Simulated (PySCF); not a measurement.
A GIAO shielding run with PySCF 2.14 (density fitting, non-relativistic, gas phase) on `InChI=1S/CH10OSi3/c1-4-5-2-3/h4-5H2,1,3H3`:

```
$ OMP_NUM_THREADS=1 python probes_run.py task.json out

{"job": {"kind": "nmr", "xc": "PBE0", "basis": "pcSseg-1"}, "charge": 0, "multiplicity": 1}
C     -2.931755    -0.005295    -0.280668
Si    -1.234295     0.222558     0.545431
Si     0.330389    -1.100693    -0.510326
O      1.796419    -0.645480     0.029395
Si     3.127635     0.237817     0.257313
H     -3.691928     0.595261     0.208517
H     -3.254951    -1.041611    -0.236447
H     -2.910184     0.285558    -1.327074
H     -0.937009     1.668030     0.517284
H     -1.410470    -0.090334     1.976853
H      0.298183    -2.533735    -0.192029
H      0.384280    -0.985325    -1.976061
H      3.662825    -0.220694     1.535459
H      4.031538    -0.036743    -0.857793
H      2.734907     1.647364     0.288232
```

Hardware: 1 thread of an Intel Xeon Platinum 8488C, shared host. The job also computes population analyses, field gradients.

(1) How large is the calculation?

(2) How long does it take, and how much memory does it need?

Answers

(1) 66 electrons, 156 basis functions and 883 auxiliary functions.

(2) 17 s of wall time, with 12 SCF cycles and 4 response iterations; peak memory 0.72 GiB. Times on a shared host scatter by some tens of per cent.
